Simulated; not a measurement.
Am15+, 80 electrons, occupied as [Hg]. Method: non-relativistic Kohn-Sham, PBE, spin-polarised, spherical densities, point nucleus; relativity is left out, which matters for an element this heavy; computed with a radial shooting solver on a logarithmic mesh with Libxc functionals.

Radial electron density D(r) = 4 pi r^2 rho(r):

r (bohr)   D(r) (e/bohr)
0.0007009          3.349
0.0009349          5.699
0.001237           9.420
0.00165            15.49
0.002183           24.51
0.002888           37.55
0.003852           55.66
0.005097           77.10
0.006798           99.88
0.008995           117.1
0.0119             123.6
0.01587            118.9
0.021              114.9
0.02801            129.1
0.03706            160.3
0.04904            178.1
0.06541            162.8
0.08654            154.1
0.1154             172.7
0.1527             153.9
0.2021             115.8
0.2695             128.8
0.3566             108.0
0.4756             51.63
0.6293             40.54
0.8327             29.57
1.111              10.63
1.469              3.020
1.96              0.4802
2.593            0.02099
3.431          0.0001402

D(r) has 4 maxima, at r = 0.0120, 0.0490, 0.122, 0.287 bohr, and minima at 0.0202, 0.0805, 0.212 bohr, inside which lie 1.90, 11.39, 30.91 electrons.

Timing: the run behind this needed 0.23 s of wall time on one thread (processor not recorded).
